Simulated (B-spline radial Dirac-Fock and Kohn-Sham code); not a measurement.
# Auger decay of the N3 hole in Fr⁶⁺

System: the Fr⁶⁺ ion in the configuration [Xe] 4f14 5d10 6s2 6p1.

Input file task.json (cfg lists n, l and occupation; rrms is the nuclear radius in fm):

```json
{"items": [{
  "Z": 87,
  "q": 6,
  "cfg": [[1, 0, 2], [2, 0, 2], [2, 1, 6], [3, 0, 2], [3, 1, 6], [3, 2, 10], [4, 0, 2], [4, 1, 6], [4, 2, 10], [4, 3, 14], [5, 0, 2], [5, 1, 6], [5, 2, 10], [6, 0, 2], [6, 1, 1]],
  "A": 223,
  "rrms": 5.6951,
  "do": ["binding", "quiet", "decay"],
  "holes": ["K", "L1", "L2", "L3", "M1", "M2", "M3", "M4", "M5", "N1", "N2", "N3", "N4", "N5", "N6", "N7"]
}]}
```

Launch: `python xray_run.py task.json out`

Model: independent-particle rates on relativistic LDA orbitals of the hole state (multipoles up to L = 3, Coulomb Auger matrix elements, transition energies from Dirac-Fock). Program: a radial B-spline solver. Kinetic energies are configuration averages from the vacuum level; the two-hole energies are estimated from single-hole states.

```csv
transition,kinetic energy (eV),width (meV),share (%)
N3-N5O3,22.01,1360,19.8
N3-N4O4,77.94,159,2.3
N3-N4O5,82.97,255,3.7
N3-N5O4,108.7,1110,16.2
N3-N5O5,114.5,1340,19.5
N3-N4P1,127.4,38.7,0.6
N3-N5P1,158.6,214,3.1
N3-N5P2,174.2,34.1,0.5
N3-N5P3,181.5,40.5,0.6
N3-N6N7,213.0,72.1,1.1
N3-N7N7,221.3,42.7,0.6
N3-N6O1,240.7,75.1,1.1
N3-N7O1,248.0,171,2.5
N3-N6O2,298.1,40.7,0.6
N3-N7O2,305.3,144,2.1
N3-N6O3,335.4,488,7.1
N3-N7O3,342.8,595,8.7
N3-O1O3,362.8,42.4,0.6
N3-O2O3,417.8,47.2,0.7
N3-N6O5,427.7,77.7,1.1
N3-N7O5,435.2,99.8,1.5
N3-O3O3,453.9,61.3,0.9
N3-O3O4,539.9,69.0,1.0
N3-O3O5,546.3,93.1,1.4
```

Coster-Kronig rates are the weakest part of this model and often come out 1.5 to 2.5 times too large. The listed channels hold 97 % of the non-radiative rate. Summed by principal shells, of 6.86 eV in all: NNO 86.7 %, NNP 6.0 %, NOO 5.1 %, NNN 1.8 %, NOP 0.3 %.

Values without a named source are computed, but for edge energies of neutral atoms, which are taken from tables.
